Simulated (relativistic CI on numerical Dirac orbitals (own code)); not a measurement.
**Md LI: computed level list**

These numbers are calculated, not measured: Dirac-Coulomb-Breit CI, separate exchange-only KLI orbitals for each configuration, QED by a radiative potential, unscaled Slater integrals (own radial code, finite nucleus).

Configurations in the expansion (outside the closed core [Ar] 3d10): 4s²4p⁶4d¹⁰4f⁵, 4s²4p⁶4d⁹4f⁶, 4s²4p⁶4d¹⁰4f⁴5s, 4s²4p⁵4d¹⁰4f⁶, 4s²4p⁶4d¹⁰4f⁴5p, 4s²4p⁶4d¹⁰4f³5s², 4s4p⁶4d¹⁰4f⁶, 4s²4p⁶4d¹⁰4f³5s5p, 4s²4p⁶4d¹⁰4f⁴5d, 4s²4p⁶4d¹⁰4f³5p², 4s²4p⁶4d¹⁰4f³5s5d, 4p⁶4d¹⁰4f⁷, 4s²4p⁵4d¹⁰4f⁴5s². Levels of other configurations are missing.

The lowest level is 4s²4p⁶4d¹⁰4f⁵ ⁴G°5/2, with 35 % of that term; Hund's rules for 4s²4p⁶4d¹⁰4f⁵ give ⁶H° with J = 5/2, of which the calculation keeps J, while another term leads.

| No. | Configuration | Term | J | E (cm⁻¹) | % | Next component (%) | Landé g |
| --- | --- | --- | --- | --- | --- | --- | --- |
| 1 | 4s²4p⁶4d¹⁰4f⁵ | ⁴G° | 5/2 | 0 | 35 | 21 ²F° | 0.745 |
| 2 | 4s²4p⁶4d¹⁰4f⁵ | ⁶H° | 7/2 | 154467 | 41 | 37 ⁴G° | 0.969 |
| 3 | 4s²4p⁶4d¹⁰4f⁵ | ⁶H° | 5/2 | 167591 | 31 | 15 ⁴D° | 0.907 |
| 4 | 4s²4p⁶4d¹⁰4f⁵ | ⁴F° | 3/2 | 175398 | 37 | 31 ⁶F° | 0.836 |
| 5 | 4s²4p⁶4d¹⁰4f⁵ | ⁶F° | 1/2 | 192161 | 38 | 35 ⁴D° | -0.078 |
| 6 | 4s²4p⁶4d¹⁰4f⁵ | ²L° | 15/2 | 199647 | 29 | 23 ²K° | 0.989 |
| 7 | 4s²4p⁶4d¹⁰4f⁵ | ⁶H° | 9/2 | 206199 | 24 | 20 ²H° | 1.002 |
| 8 | 4s²4p⁶4d¹⁰4f⁵ | ⁴I° | 11/2 | 219767 | 21 | 18 ⁴K° | 0.999 |
| 9 | 4s²4p⁶4d¹⁰4f⁵ | ²K° | 13/2 | 225445 | 21 | 21 ⁴L° | 0.991 |
| 10 | 4s²4p⁶4d¹⁰4f⁵ | ⁶F° | 7/2 | 238326 | 19 | 16 ²G° | 1.076 |
| 11 | 4s²4p⁶4d¹⁰4f⁵ | ²G° | 9/2 | 262614 | 17 | 17 ⁴G° | 1.083 |
| 12 | 4s²4p⁶4d¹⁰4f⁵ | ⁴P° | 5/2 | 282693 | 18 | 17 ²D° | 1.258 |
| 13 | 4s²4p⁶4d¹⁰4f⁵ | ⁴G° | 11/2 | 292142 | 24 | 23 ²H° | 1.113 |
| 14 | 4s²4p⁶4d¹⁰4f⁵ | ⁴P° | 3/2 | 305910 | 27 | 19 ²P° | 1.509 |
| 15 | 4s²4p⁶4d¹⁰4f⁵ | ⁶H° | 9/2 | 344082 | 33 | 19 ⁴I° | 1.022 |
| 16 | 4s²4p⁶4d¹⁰4f⁵ | ⁶F° | 5/2 | 351901 | 33 | 24 ²F° | 0.909 |
| 17 | 4s²4p⁶4d¹⁰4f⁵ | ⁴M° | 15/2 | 359320 | 35 | 31 ⁴I° | 1.057 |
| 18 | 4s²4p⁶4d¹⁰4f⁵ | ⁴F° | 3/2 | 363706 | 47 | 32 ⁶F° | 0.755 |
| 19 | 4s²4p⁶4d¹⁰4f⁵ | ⁶H° | 11/2 | 363952 | 41 | 27 ⁴K° | 1.038 |
| 20 | 4s²4p⁶4d¹⁰4f⁵ | ²G° | 7/2 | 368386 | 23 | 21 ⁶F° | 1.035 |
| 21 | 4s²4p⁶4d¹⁰4f⁵ | ²P° | 1/2 | 369440 | 52 | 42 ⁶F° | 0.208 |
| 22 | 4s²4p⁶4d¹⁰4f⁵ | ⁴L° | 13/2 | 370618 | 32 | 31 ⁶H° | 1.047 |
| 23 | 4s²4p⁶4d¹⁰4f⁵ | ⁴M° | 17/2 | 376351 | 53 | 19 ²L° | 1.015 |
| 24 | 4s²4p⁶4d¹⁰4f⁵ | ⁴G° | 7/2 | 390864 | 25 | 15 ⁴F° | 1.105 |
| 25 | 4s²4p⁶4d¹⁰4f⁵ | ²D° | 5/2 | 394316 | 18 | 16 ⁴F° | 1.136 |
| 26 | 4s²4p⁶4d¹⁰4f⁵ | ²F° | 7/2 | 398124 | 21 | 20 ⁴D° | 1.171 |
| 27 | 4s²4p⁶4d¹⁰4f⁵ | ⁶F° | 9/2 | 400014 | 28 | 24 ⁴I° | 1.071 |
| 28 | 4s²4p⁶4d¹⁰4f⁵ | ⁴L° | 15/2 | 404686 | 49 | 22 ⁴K° | 1.001 |
| 29 | 4s²4p⁶4d¹⁰4f⁵ | ²N° | 19/2 | 406627 | 36 | 29 ⁴M° | 1.027 |
| 30 | 4s²4p⁶4d¹⁰4f⁵ | ²N° | 21/2 | 408079 | 47 | 33 ²O° | 1.030 |
| 31 | 4s²4p⁶4d¹⁰4f⁵ | ⁴H° | 9/2 | 408721 | 32 | 22 ⁴G° | 1.038 |
| 32 | 4s²4p⁶4d¹⁰4f⁵ | ⁴P° | 3/2 | 411664 | 38 | 19 ⁶P° | 1.550 |
| 33 | 4s²4p⁶4d¹⁰4f⁵ | ²M° | 17/2 | 414065 | 51 | 28 ²L° | 0.997 |
| 34 | 4s²4p⁶4d¹⁰4f⁵ | ²H° | 11/2 | 415550 | 24 | 24 ⁴I° | 1.023 |
| 35 | 4s²4p⁶4d¹⁰4f⁵ | ⁴K° | 13/2 | 417090 | 38 | 25 ²K° | 0.998 |
| 36 | 4s²4p⁶4d¹⁰4f⁵ | ²K° | 13/2 | 421965 | 33 | 23 ⁴I° | 1.017 |
| 37 | 4s²4p⁶4d¹⁰4f⁵ | ⁴F° | 9/2 | 432593 | 23 | 20 ²G° | 1.056 |
| 38 | 4s²4p⁶4d¹⁰4f⁵ | ⁶F° | 11/2 | 433242 | 27 | 23 ²I° | 1.106 |
| 39 | 4s²4p⁶4d¹⁰4f⁵ | ⁴G° | 5/2 | 434851 | 39 | 28 ⁴F° | 0.843 |
| 40 | 4s²4p⁶4d¹⁰4f⁵ | ²K° | 15/2 | 447332 | 40 | 24 ⁴I° | 1.067 |
| 41 | 4s²4p⁶4d¹⁰4f⁵ | ⁴D° | 7/2 | 450939 | 24 | 22 ²F° | 1.127 |
| 42 | 4s²4p⁶4d¹⁰4f⁵ | ⁴G° | 5/2 | 454970 | 39 | 24 ⁶P° | 1.098 |
| 43 | 4s²4p⁶4d¹⁰4f⁵ | ²H° | 11/2 | 459613 | 38 | 21 ²I° | 0.995 |
| 44 | 4s²4p⁶4d¹⁰4f⁵ | ²D° | 3/2 | 465895 | 28 | 18 ⁴F° | 1.256 |
| 45 | 4s²4p⁶4d¹⁰4f⁵ | ⁴H° | 7/2 | 466076 | 31 | 25 ²G° | 0.903 |

Energies count from the lowest computed level; ° marks odd parity.

The mean weight of the leading LS term, summed over parents, in these 45 levels is 32 %, and that of the leading jj configuration (from the same eigenvectors) 90 %, so jj coupling describes them better and the LS labels are nominal.

At this charge energies of transitions that change n are usually good to better than 1 %, and those within a shell (Δn = 0) to a few per cent.

LS names give the leading component of a level, which can be under half, so a name can repeat, a term be missing and a line seem to break the LS rules.

Cost: the run behind this took 12 s of wall time on one thread (processor not recorded).
